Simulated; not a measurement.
Results of a calculation; reference values are marked as such.
All-electron atom: Bk3+ in [Hg] 5f8 6p5.5 7s0.5 (fractional occupations, a model configuration).

Code: a radial shooting solver on a logarithmic mesh with Libxc functionals. Model: scalar-relativistic Kohn-Sham, r2SCAN, spin-unpolarised, spherical densities, finite nucleus; meta-GGA in the generalised Kohn-Sham scheme; Fermi nuclear charge, rms radius 5.82 fm (estimated from 0.836 A^(1/3) + 0.57 fm).

Energy parts (eV):
part                       energy
total                  -872119.23
kinetic                1048928.15
electron-nucleus      -2226172.03
Hartree                 319246.44
exchange-correlation    -14121.79

Orbitals (lengths in bohr, moments of r in powers of bohr; <r^-3> diverges for s and p1/2; r(max) is where P^2 peaks; r(90%) holds 90 % of the orbital's charge):
| orbital | occ. | eigenvalue (eV) | <r^-3> | r(90%) | <r^2> | r(max) |
|---|---|---|---|---|---|---|
| 1s | 2 | -132233.9 | - | 0.0235 | 0.0002247 | 0.007358 |
| 2s | 2 | -25303.71 | - | 0.0828 | 0.003331 | 0.04442 |
| 2p | 6 | -20620.23 | 59720 | 0.0819 | 0.003069 | 0.03857 |
| 3s | 2 | -6536.055 | - | 0.201 | 0.02133 | 0.1261 |
| 3p | 6 | -5247.997 | 14820 | 0.212 | 0.02339 | 0.1302 |
| 3d | 10 | -4215.901 | 1561 | 0.200 | 0.01959 | 0.1069 |
| 4s | 2 | -1748.104 | - | 0.420 | 0.09730 | 0.2802 |
| 4p | 6 | -1326.964 | 4011 | 0.459 | 0.1151 | 0.3018 |
| 4d | 10 | -932.0283 | 389.4 | 0.486 | 0.1249 | 0.3045 |
| 4f | 14 | -525.7440 | 88.77 | 0.495 | 0.1203 | 0.2624 |
| 5s | 2 | -421.8544 | - | 0.849 | 0.4062 | 0.5755 |
| 5p | 6 | -288.8961 | 994.2 | 0.966 | 0.5190 | 0.6411 |
| 5d | 10 | -155.5478 | 81.08 | 1.14 | 0.7050 | 0.7165 |
| 5f | 8 | -33.9479 | 9.668 | 1.82 | 1.586 | 0.8869 |
| 6s | 2 | -85.6906 | - | 1.86 | 1.929 | 1.209 |
| 6p | 5.5 | -53.2128 | 165.4 | 2.30 | 2.898 | 1.446 |
| 6d | 0 | -24.1741 | 7.880 | 3.44 | 6.131 | 1.964 |
| 7s | 0.5 | -23.8228 | - | 4.30 | 10.31 | 2.817 |
| 7p | 0 | -16.9557 | 27.98 | 5.25 | 15.64 | 3.538 |

The highest occupied level is 7s at -23.823 eV. The configuration is held as typed, so some empty levels lie below it. The density falls to 0.001 e/bohr^3 at r = 3.77 bohr.

Run time: the run behind this took 0.25 s (wall time) on one thread (processor not recorded).
